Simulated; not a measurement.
Input (CCSD(T)/aug-cc-pV(D+d)Z):
A basis named .json is the Basis Set Exchange file of that set.

Input:
```yaml
crystal:
  periodic: [false, false, false]
  atoms:
    - {symbol: Si, position_ang: [0.01238304, -0.00415572, 0.56251173]}
    - {symbol: F, position_ang: [-1.15955259, -0.87669892, -0.27278069]}
    - {symbol: F, position_ang: [-0.19063867, 1.44031404, -0.27699259]}
    - {symbol: F, position_ang: [1.33092876, -0.55715066, -0.32524496]}
basis:
  gaussian:
    orbitals: aug-cc-pV_D+d_Z.json
total_charge: -1
magnetization: {spin_polarized: false}
correlation: {method: ccsd_t, electrons: outside_noble_gas}
output: {forces: true}
```

End of the output:

```
integrals: 0.13 GiB planned
975 factors; integrals over basis functions are off by at most 2.4e-4 eV
mean field: 0.34 GiB planned
mean field evaluation 1: about -15985.7025 eV, gradient 1.8e1 eV
mean field evaluation 2: about -15985.8114 eV, gradient 1.9e1 eV
mean field evaluation 4: about -15986.6225 eV, gradient 2.4e0 eV
mean field evaluation 8: about -15986.6434 eV, gradient 1.5e-1 eV
mean field evaluation 16: about -15986.3786 eV, gradient 6.6e0 eV
mean field -15986.64358929 eV, -587.4983157701 hartree, gradient 4.3e-6 eV, S^2 0.000000; 0 other end points of the search recorded, 0 dependent functions left out
8 core orbitals not correlated
reference -15986.64358929 eV, -587.4983157701 hartree; 13, 13 occupied and 80, 80 virtual orbitals, 975 factors
densities: 0.58 GiB planned
second order -19.70945869 eV of doubles, -0.00000000 eV of singles
coupled cluster: 0.42 GiB planned
cycle   1  -19.40915074 eV  change    3.0e-1 eV  update   1.2e-1
cycle   2  -19.87135481 eV  change   -4.6e-1 eV  update   3.6e-2
cycle   3  -19.98919172 eV  change   -1.2e-1 eV  update   1.9e-2
cycle   4  -19.97925306 eV  change    9.9e-3 eV  update   4.0e-3
cycle   5  -19.97386305 eV  change    5.4e-3 eV  update   2.0e-3
cycle   6  -19.97505893 eV  change   -1.2e-3 eV  update   6.6e-4
cycle   7  -19.97532009 eV  change   -2.6e-4 eV  update   2.5e-4
cycle   8  -19.97515252 eV  change    1.7e-4 eV  update   8.5e-5
cycle   9  -19.97514502 eV  change    7.5e-6 eV  update   3.2e-5
cycle  10  -19.97518271 eV  change   -3.8e-5 eV  update   1.1e-5
cycle  11  -19.97517328 eV  change    9.4e-6 eV  update   4.5e-6
perturbative correction -0.50718294 eV, -0.0186386291 hartree
the calculation of the forces begins
Total energy: -16007.12594551 eV, -588.2510284777 hartree
Atom 0 at     0.012383    -0.004156     0.562512 Å, force     0.019666    -0.006600     0.893363 eV/Å
Atom 1 at    -1.159553    -0.876699    -0.272781 Å, force    -0.400275    -0.297872    -0.291337 eV/Å
Atom 2 at    -0.190639     1.440314    -0.276993 Å, force    -0.069454     0.493238    -0.292776 eV/Å
Atom 3 at     1.330929    -0.557151    -0.325245 Å, force     0.450063    -0.188767    -0.309250 eV/Å
Dipole moment:    -0.003903     0.001310    -0.177291 e Å
```
